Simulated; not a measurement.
Reactions of H$_{4}$MoN$_{2}$OS, SMILES `[NH2][Mo]([NH2])(=[O])=[S]`.

Calculated with an electronic-structure code (gas phase, PBE0-D4/def2-TZVP geometries, no zero-point term in ΔE). CBS: MP2 limit from def2 TZ/QZ plus the TZ coupled-cluster correction, frozen cores. This one scheme is used for every species. Double bonds are as drawn, so ΔE can hold a change between cis and trans. def2 core potentials past Kr. For Mo outer-core shells are correlated without core-valence functions, which leaves a few kJ/mol of doubt a bond. Each species was taken in one conformer, which may not be the lowest.

Order these by ΔE at CCSD(T)/CBS, lowest first. (An estimate is asked.)
A. `[NH2][Mo]([NH2])(=[O])=[S]` + `C=C[Si](N)(O)O` → `[NH2][Mo](=[O])([OH])=[S]` + `C=C[Si](N)(N)O`
B. `[NH2][Mo]([NH2])(=[O])=[S]` + `C[SiH2][SiH](O)F` → `[NH2][Mo](=[O])([F])=[S]` + `C[SiH2][SiH](N)O`
C. `[NH2][Mo]([NH2])(=[O])=[S]` + CH₄ → `[CH3][Mo]([NH2])(=[O])=[S]` + NH₃
D. `[NH2][Mo]([NH2])(=[O])=[S]` + H₂O → `[NH2][Mo](=[O])([OH])=[S]` + NH₃
E. `[NH2][Mo]([NH2])(=[O])=[S]` + `OC=C(F)F` → `[NH2][Mo](=[O])([F])=[S]` + `N/C(F)=C\O`
F. `[NH2][Mo]([NH2])(=[O])=[S]` + `C/C=C/N` → `[CH3][Mo]([NH2])(=[O])=[S]` + `N/C=C\N`
G. `[NH2][Mo]([NH2])(=[O])=[S]` + HCl → `[NH2][Mo](=[O])(=[S])[Cl]` + NH₃
H. `[NH2][Mo]([NH2])(=[O])=[S]` + `C=CC(=C)Cl` → `[NH2][Mo](=[O])(=[S])[Cl]` + `C=CC(=C)N`

E (-1.11 eV), H (-0.86 eV), G (-0.77 eV), D (-0.26 eV), A (+0.19 eV), B (+0.35 eV), C (+0.66 eV), F (+0.80 eV).

Largest T1 diagnostic: 0.025, for `[NH2][Mo](=[O])([OH])=[S]`.

Wall times of runs on species here (2 to 14 atoms): PBE0-D4/def2-TZVP relaxation (19 runs), 0.65 to 54 s each on 2 to 4 threads, plus one NVIDIA H100 GPU for 3 of the runs; PBE0-D4/def2-TZVP vibrational analysis (15 runs), 0.8 s to 4.6 min each on 2 to 4 threads, plus one NVIDIA H100 GPU for one of the runs. They ran on various AMD EPYC, Arm Neoverse and Intel Xeon processors (where recorded). Some hosts and some GPUs were shared, and the program was a development build.
